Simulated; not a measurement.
Coupled-cluster diagnostics for AlCl2(NCO) (AlCNCl₂O).

Geometry of the singlet (PBE-D4/def2-SVP):

```tsv
atom	x (Å)	y (Å)	z (Å)
Al1	-0.846	0.527	0.545
Cl2	-0.440	1.642	2.267
Cl3	-2.803	0.380	-0.177
N4	0.467	-0.291	-0.302
C5	1.372	-0.855	-0.884
O6	2.251	-1.402	-1.449
```

Correlated methods freeze 18 core orbitals.

(1) Estimate the CCSD(T) correlation energy, the shares of MP2 and (T), T1 and the reference's ⟨S²⟩ for: charge 0, singlet, own geometry in def2-TZVPP; and the rough time on 4 threads of Intel Xeon on a shared host.

## Answers

(1) 
```json
{"state": "charge 0, singlet, own geometry", "basis": "def2-TZVPP", "correlation (eV)": "-29.260", "MP2 share (%)": "93.1", "(T) share (%)": "4.6", "T1": "0.014", "⟨S²⟩ (pure)": "0.00 (0.00)", "wall time": "1.7 min"}
```
Customary marks for T1 are 0.02 (closed shells), 0.045 (open shells) and about 0.05 (3d metals). T1 stays under 0.02 throughout.
